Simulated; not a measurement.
Species: neutral tennessine. Configuration: [Rn] 5f14 6d10 7s2 7p5 (a chosen configuration; the ground configuration is not known). Calculated with a radial shooting solver on a logarithmic mesh with Libxc functionals: Dirac Kohn-Sham, BLYP, spin-unpolarised, spherical densities, point nucleus; open shells fill j = l - 1/2 first.

Unscreened Slater integrals over Kohn-Sham orbitals (hartree). Large and small components are both included.

integral,value
"F0(7p3/2,7p3/2)",0.28170
"F2(7p3/2,7p3/2)",0.15009
"F0(7p3/2,7p1/2)",0.32494
"G2(7p3/2,7p1/2)",0.13269
"F0(7p3/2,7s1/2)",0.33824
"G1(7p3/2,7s1/2)",0.12472
"F0(7p3/2,6d5/2)",0.35211
"F2(7p3/2,6d5/2)",0.10910
"G1(7p3/2,6d5/2)",0.039207
"G3(7p3/2,6d5/2)",0.033079
"F0(7p1/2,7p1/2)",0.40729
"F0(7p1/2,7s1/2)",0.43886
"G1(7p1/2,7s1/2)",0.29361
"F0(7p1/2,6d5/2)",0.47705
"G3(7p1/2,6d5/2)",0.11108
"F0(7s1/2,7s1/2)",0.48102
"F0(7s1/2,6d5/2)",0.53768
"G2(7s1/2,6d5/2)",0.19250
"F0(6d5/2,6d5/2)",0.64392
"F2(6d5/2,6d5/2)",0.34633
"F4(6d5/2,6d5/2)",0.23494

Timing: the run behind this took 0.28 s on one thread (processor not recorded).
